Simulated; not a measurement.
`BN(C)[SiH2][SiH3]` + `CNC` → `BN(C)C` + `CN[SiH2][SiH3]` at 500 K and 1 bar (ligand exchange at a B–N bond).

Program: an electronic-structure code. Geometries: PBE0-D4/def2-TZVP. ΔE: electronic, gas phase. CCSD(T)/CBS is the MP2 limit (def2-TZVPP, def2-QZVPP) plus CCSD(T) − MP2 in def2-TZVPP, frozen cores. One conformer a species, not always the lowest.

| species | CCSD(T)/CBS energy (Eh) | H − E (kJ/mol) | S (J/(mol·K)) |
| --- | --- | --- | --- |
| `BN(C)[SiH2][SiH3]` | -701.75815 | 345.1 | 462.9 |
| `CNC` | -135.00321 | 273.8 | 313.8 |
| `BN(C)C` | -160.43703 | 313.8 | 344.6 |
| `CN[SiH2][SiH3]` | -676.32808 | 305.1 | 440.2 |

H − E and S are ideal-gas, rigid-rotor, harmonic terms from PBE0-D4/def2-TZVP, for one conformer and one mirror image of each species. 1 Eh = 2625.50 kJ/mol, R = 8.31446 J/(mol·K).

By hand: ΔE, ΔH, ΔS and ΔG.

ΔE = (-160.43703) + (-676.32808) − (-701.75815) − (-135.00321) = -0.00375 Eh = -9.8 kJ/mol. Δ(H − E) = 313.8 + 305.1 − 345.1 − 273.8 = 0.0, so ΔH = -9.8 kJ/mol. ΔS = 344.6 + 440.2 − 462.9 − 313.8 = 8.1 J/(mol·K). ΔG = -9.8 − 500 × (8.1)/1000 = -13.9 kJ/mol.

By hand: the equilibrium constant, and the temperature at which ΔG would vanish if ΔH and ΔS stayed fixed.

log₁₀ K = −ΔG/(RT ln 10) = 1.5. ΔH and −TΔS have one sign here, so there is no such temperature.

TΔS isn't small against ΔH here. A doubt of 5 kJ/mol in ΔE shifts log₁₀ K by 0.5 here. Other conformers and mirror images would add mixing entropy, several J/(mol·K) or more a flexible species. Modes under 60 cm⁻¹, often nearly free rotors, make the harmonic entropy too high. These are equilibria of isolated gas molecules and say nothing of rates. Largest T1 diagnostic: 0.013 (customary marks: 0.02 for closed shells, 0.045 for open ones).

ΔS is within the doubt of such terms, so its sign, and with it that verdict, could turn.

Wall-clock times of runs on species here (10 to 15 atoms): PBE0-D4/def2-TZVPP single point (4 runs), 1.8 to 6 s each; PBE0-D4/def2-TZVP relaxation (4 runs), 12 to 36 s each; MP2/def2-QZVPP single point (4 runs), 12 to 55 s each; CCSD(T)/def2-TZVPP single point (4 runs), 26 s to 18 min each; PBE0-D4/def2-TZVP vibrational analysis (4 runs), 67 s to 5 min each. They ran on 2 to 4 threads of Arm Neoverse V1 (where recorded). Some hosts were shared, and the program was a development build.
